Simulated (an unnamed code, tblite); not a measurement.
Spin states of Co octafluoroporphyrin (C₂₀H₄CoF₈N₄), formally d⁷, each relaxed with PBE-D4/def2-SVP in the unnamed code. Electronic energies in the gas phase.

The 6-31G sets use Cartesian d functions. The xTB rows come from tblite. B3LYP takes the VWN-RPA correlation. Correlated methods freeze 37 core orbitals; core or outer-core shells of Co are correlated, in sets that lack core-valence functions. Single mean-field runs in def2-SVP are fitted with def2-universal-jkfit.

Doublet geometry (D4h within 0.1 Å):

Cartesian coordinates in Å:
```
F -1.301 4.983 -1.773
C -1.450 3.674 -1.583
C -2.466 2.849 -1.978
F -3.573 3.136 -2.658
C -2.127 1.523 -1.512
C -2.935 0.419 -1.735
C -2.599 -0.848 -1.287
N -1.461 -1.193 -0.578
C -1.572 -2.555 -0.361
C -0.665 -3.356 0.315
C 0.500 -2.851 0.869
N 0.920 -1.532 0.835
C 2.125 -1.522 1.516
C 2.931 -0.418 1.743
C 2.597 0.849 1.290
N 1.463 1.192 0.576
C 1.576 2.554 0.355
C 0.671 3.354 -0.324
C -0.496 2.849 -0.876
N -0.919 1.532 -0.838
C 2.794 3.070 0.938
F 3.161 4.348 0.880
C 3.430 2.008 1.521
F 4.584 1.973 2.183
C 2.464 -2.848 1.982
F 3.568 -3.134 2.668
C 1.452 -3.675 1.579
F 1.305 -4.985 1.767
C -2.792 -3.070 -0.941
F -3.159 -4.348 -0.885
C -3.432 -2.007 -1.517
F -4.589 -1.971 -2.173
H -3.874 0.553 -2.288
H -0.878 -4.428 0.416
H 3.866 -0.551 2.302
H 0.884 4.425 -0.427
Co 0.001 0.000 -0.002
```

Quartet geometry (D4h within 0.1 Å):

```xyz
37

F    -0.749   -4.270   -3.380
C    -0.079   -3.397   -2.633
C     1.279   -3.315   -2.420
F     2.244   -4.088   -2.911
C     1.497   -2.195   -1.531
C     2.753   -1.784   -1.077
C     2.976   -0.703   -0.219
N     2.010    0.124    0.313
C     2.663    1.050    1.098
C     2.063    2.080    1.828
C     0.688    2.329    1.872
N    -0.288    1.612    1.213
C    -1.497    2.194    1.532
C    -2.754    1.782    1.079
C    -2.976    0.702    0.221
N    -2.010   -0.123   -0.313
C    -2.663   -1.049   -1.100
C    -2.063   -2.078   -1.830
C    -0.688   -2.328   -1.873
N     0.288   -1.612   -1.213
C    -4.088   -0.801   -1.063
F    -4.996   -1.520   -1.717
C    -4.283    0.287   -0.242
F    -5.426    0.879    0.093
C    -1.279    3.314    2.421
F    -2.244    4.086    2.914
C     0.079    3.398    2.632
F     0.750    4.272    3.378
C     4.088    0.802    1.062
F     4.996    1.522    1.715
C     4.282   -0.288    0.243
F     5.426   -0.881   -0.090
H     3.629   -2.352   -1.419
H     2.719    2.742    2.409
H    -3.630    2.349    1.423
H    -2.719   -2.739   -2.413
Co    0.000    0.000    0.000
```

Run but left out: HF/6-31G, HF/def2-SVP, MP2/def2-SVP (doublet: ⟨S²⟩ 3.08 to 3.89, where a pure state has 0.75).

Only these spin states were relaxed.

```json
{"level": "GFN2-xTB", "quartet − doublet (kcal/mol)": "42.7", "lowest of these": "doublet"}
{"level": "r2SCAN-D4/def2-SVP", "quartet − doublet (kcal/mol)": "8.2", "lowest of these": "doublet"}
{"level": "PBE0-D4/def2-SVP", "quartet − doublet (kcal/mol)": "1.4", "lowest of these": "doublet"}
{"level": "B2PLYP/def2-SVP", "quartet − doublet (kcal/mol)": "-1.6", "lowest of these": "quartet"}
```

Question: Estimate the rows for GFN1-xTB, PBE-D4/def2-SVP, r2SCANh-D4/def2-SVP, B3LYP-D4/6-31G.

Answer: 
```csv
level,quartet − doublet (kcal/mol),lowest of these
GFN1-xTB,45.6,doublet
PBE-D4/def2-SVP,15.2,doublet
r2SCANh-D4/def2-SVP,2.9,doublet
B3LYP-D4/6-31G,1.2,doublet
```

The xTB methods have no term that favours high spin, so they put low spin too low.

Question: How do the metal–ligand distances follow the spin state?

Answer: 
```csv
state,donor atoms,mean metal–ligand distance (Å),range (Å),Mulliken spin on the metal (PBE0)
doublet,4,1.973,1.97–1.97,1.12
quartet,4,2.038,2.04–2.04,2.78
```

⟨S²⟩ at PBE0-D4/def2-SVP: doublet 0.76 (pure 0.75), quartet 3.76 (pure 3.75).

Run times (inputs of 37 atoms), wall time on AMD EPYC 7R13: PBE-D4/def2-SVP single point in the unnamed code (2 runs), 10 to 18 s each on one NVIDIA H100 GPU, with 2 threads; PBE0-D4/def2-SVP single point in the unnamed code (2 runs), 13 to 15 s each on one NVIDIA H100 GPU, with 2 threads; B3LYP-D4/6-31G single point in the unnamed code (2 runs), 12 to 26 s each on one NVIDIA H100 GPU, with 2 threads; r2SCANh-D4/def2-SVP single point in the unnamed code (2 runs), 17 to 30 s each on one NVIDIA H100 GPU, with 2 threads; PBE-D4/def2-SVP relaxation in the unnamed code (2 runs), 25 to 34 s each on one NVIDIA H100 GPU, with 2 threads. The times give a sense of scale, and aren't a controlled comparison. The hosts and some GPUs were shared, so the times are rough. The unnamed code was a development build.
